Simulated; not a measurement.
The numbers below are computed, except where a source is named.
Q: These are the eigenvalues of the occupied orbitals of an atom or ion with whole-number occupations (eV). Code: a radial shooting solver on a logarithmic mesh with Libxc functionals. Model: Dirac Kohn-Sham, BLYP, spin-unpolarised, spherical densities, finite nucleus; Fermi nuclear charge, rms radius of each element as measured or else 0.836 A^(1/3) + 0.57 fm.

orbital  eigenvalue
1s1/2     -169287.9
2s1/2     -33664.66
2p1/2     -32725.88
2p3/2     -24333.62
3s1/2     -8915.806
3p1/2     -8464.076
3p3/2     -6456.532
3d3/2     -5747.539
3d5/2     -5385.149
4s1/2     -2493.159
4p1/2     -2276.030
4p3/2     -1714.878
4d3/2     -1375.053
4d5/2     -1280.175
4f5/2     -832.9058
4f7/2     -805.5564
5s1/2     -632.2186
5p1/2     -538.0425
5p3/2     -383.6391
5d3/2     -246.1870
5d5/2     -223.8237
6s1/2     -125.1901
6p1/2      -94.0342
5f5/2      -66.3946
6p3/2      -66.0630
5f7/2      -62.2987
6d3/2      -32.0312
6d5/2      -29.9083

Which element is it, and in what charge state? The configuration may be excited. Open shells, if any, are shared by 2j + 1.

A: Z = 107, bohrium, charge +3: Bh3+ in [Rn] 5f14 6d4. The list shows which subshells hold electrons but not how many an open one holds; the 1s level, -6221.2 hartree, gives Z - s = 111.5 by -(Z - s)^2/2, which with screening and relativity narrows Z to a few neighbours, and the depths of the outer levels then fix element, charge and occupations together.

Timing: the calculation behind this took 0.27 s of wall time on one thread (processor not recorded).
